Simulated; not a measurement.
Calculated with an electronic-structure code (gas phase, PBE0-D4/def2-TZVP geometries, no zero-point term in ΔE). CCSD(T)/CBS adds triple-zeta CCSD(T) − MP2 to the extrapolated MP2 energy (def2 sets, frozen cores). DFT in def2-TZVPP. def2 core potentials past Kr. For Sn outer-core shells are correlated without core-valence functions, which leaves a few kJ/mol of doubt a bond. One conformer a species, not always the lowest.

Reaction (ligand exchange at the Sn–O bond): `FC[O][SnH3]` + `CCN` → `CC[NH][SnH3]` + `OCF`

```json
{"level": "PBE-D4", "ΔE (kcal/mol)": "8.0", "difference from CCSD(T)/CBS": "0.2"}
{"level": "BLYP-D4", "ΔE (kcal/mol)": "9.0", "difference from CCSD(T)/CBS": "1.2"}
{"level": "ωB97X-V", "ΔE (kcal/mol)": "9.0", "difference from CCSD(T)/CBS": "1.2"}
{"level": "ωB97M-V", "ΔE (kcal/mol)": "8.7", "difference from CCSD(T)/CBS": "0.9"}
{"level": "PBE-QIDH", "ΔE (kcal/mol)": "7.5", "difference from CCSD(T)/CBS": "-0.3"}
{"level": "CAM-B3LYP", "ΔE (kcal/mol)": "9.4", "difference from CCSD(T)/CBS": "1.6"}
{"level": "HF/def2-SVP", "ΔE (kcal/mol)": "10.4", "difference from CCSD(T)/CBS": "2.6"}
{"level": "CCSD(T)/def2-SVP", "ΔE (kcal/mol)": "8.9", "difference from CCSD(T)/CBS": "1.1"}
{"level": "HF/def2-TZVPP", "ΔE (kcal/mol)": "9.8", "difference from CCSD(T)/CBS": "2.0"}
{"level": "MP2/def2-TZVPP", "ΔE (kcal/mol)": "6.9", "difference from CCSD(T)/CBS": "-0.9"}
{"level": "CCSD(T)/CBS", "ΔE (kcal/mol)": "7.8", "difference from CCSD(T)/CBS": "0"}
```

Largest T1 diagnostic among the species: 0.013.

At CCSD(T), def2-SVP lies +1.1 kcal/mol from the extrapolated value and def2-TZVPP −0.4 kcal/mol. Leaving LDA and LC-ωPBE aside and taking each functional with its dispersion term where it has one, the values, not all of them listed here, spread over 2.5 kcal/mol, from PBE-QIDH to B97M-V. LDA lies −1.2 kcal/mol from PBE without D4. In def2-TZVPP, CCSD(T) changes the Hartree–Fock value by −2.3 kcal/mol (the triples alone add −0.2 kcal/mol) and MP2 changes it by −2.9 kcal/mol.

CCSD(T)/CBS has its own doubt, a few kJ/mol and more with outer-core shells, so smaller differences from it don't rank the levels.

Wall times of runs on species here (6 to 13 atoms): PBE-D4/def2-TZVPP single point (4 runs), 0.85 to 3.2 s each; PBE0-D4/def2-TZVPP single point (4 runs), 0.9 to 3.5 s each; CCSD(T)/def2-SVP single point (4 runs), 0.6 to 11 s each; wB97M-V/def2-TZVPP single point (4 runs), 3.1 to 14 s each; PBE0-D4/def2-TZVP relaxation (4 runs), 6.5 to 42 s each; PBE0-D4/def2-TZVP vibrational analysis (4 runs), 24 s to 3.5 min each. They ran on 2 to 4 threads of Arm Neoverse V2 or Intel Xeon Platinum 8488C (where recorded). Some hosts were shared, and the program was a development build.
